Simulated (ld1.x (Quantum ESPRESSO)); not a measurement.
Plane-wave convergence, TM potential for B (Z = 5)

```json
{"Element": "boron", "Generator": "ld1.x (Quantum ESPRESSO) 7.5", "Type": "norm-conserving Troullier–Martins (Kleinman–Bylander form)", "Functional": "LDA (PZ)", "Relativity": "non-relativistic", "Frozen core": "[He]", "Valence charge": "3", "Reference configuration": "2s2 2p0 (charge +1)", "Partial waves": "2p (bound, empty): rc 2.05 bohr; 2s (bound): rc 1.10 bohr", "Local potential": "the s channel", "Core correction": "none"}
```

The pseudo-atom Hamiltonian at the reference potential is diagonalised in spherical Bessel functions j_l(qr) that vanish at 20 bohr, with q² up to the cutoff. All-electron valence levels (Ry): 2p -0.9895, 2s -1.4267.

Task: How do the lowest levels (Ry) of each channel move with the cutoff, and are there ghosts?

Result:

```tsv
cutoff (Ry)	p #1	p #2	s #1	d #1	d #2	f #1	Σ f·Δε (mRy)
8	-0.8500	-0.2007	-1.3683	-0.1547	-0.0538	-0.0439	116.9
12	-0.9238	-0.2133	-1.3971	-0.1549	-0.0539	-0.0439	59.3
21	-0.9826	-0.2233	-1.4215	-0.1549	-0.0539	-0.0439	10.5
30	-0.9893	-0.2244	-1.4233	-0.1549	-0.0539	-0.0439	6.9
40	-0.9894	-0.2244	-1.4238	-0.1549	-0.0539	-0.0439	5.9
50	-0.9895	-0.2244	-1.4251	-0.1549	-0.0539	-0.0439	3.2
70	-0.9895	-0.2244	-1.4264	-0.1549	-0.0539	-0.0439	0.6
90	-0.9895	-0.2244	-1.4265	-0.1549	-0.0539	-0.0439	0.5
400	-0.9895	-0.2244	-1.4267	-0.1549	-0.0539	-0.0439	0.0
```

Result: no extra level below or beside the all-electron valence levels (p, s, d, f tested); 10 mRy is reached at 25 Ry and 1 mRy at 70 Ry.

The calculation behind this needed 0.54 s of wall time on one thread (processor not recorded).
